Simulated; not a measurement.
Results of a calculation; reference values are marked as such.
The nuclear charge of the mendelevium ion Md2+ is varied continuously with 99 electrons held in [Rn] 5f13. Code: a radial shooting solver on a logarithmic mesh with Libxc functionals. Model: scalar-relativistic Kohn-Sham, SCAN, spin-polarised, spherical densities, finite nucleus; open shells are filled with parallel spins first (spin-orbit coupling, left out, can overturn this in heavy ions); meta-GGA in the generalised Kohn-Sham scheme; Fermi nuclear charge, rms radius 5.89 fm (estimated from 0.836 A^(1/3) + 0.57 fm). By the Hellmann-Feynman theorem dE/dZ = E(electron-nucleus)/Z, the electronic potential at the nucleus (averaged over a nucleus of fixed radius). The scalar-relativistic energy here is not variational (the density holds large components alone), so the two differ by a part that grows with Z.

Z      E (hartree)  E(electron-nucleus)/Z (hartree)  HOMO  e(HOMO) (eV)  <r> HOMO (bohr)
100    -34697.5735                         -893.041    5f        -6.349            1.183
100.5  -35153.1563                         -901.157    5f       -12.828            1.123
101    -35612.9598                         -909.321    5f       -20.105            1.078
101.5  -36077.0129                         -917.540    5f       -28.022            1.040
102    -36545.3476                         -925.819    5f       -36.501            1.007

The central difference of E at Z = 101 is -923.857 hartree, to compare with the third column; the second derivative is -17 hartree.

Time and hardware: 5 timed runs behind this took 0.39 to 0.42 s of wall time each (median 0.42 s), on one thread (processor not recorded).
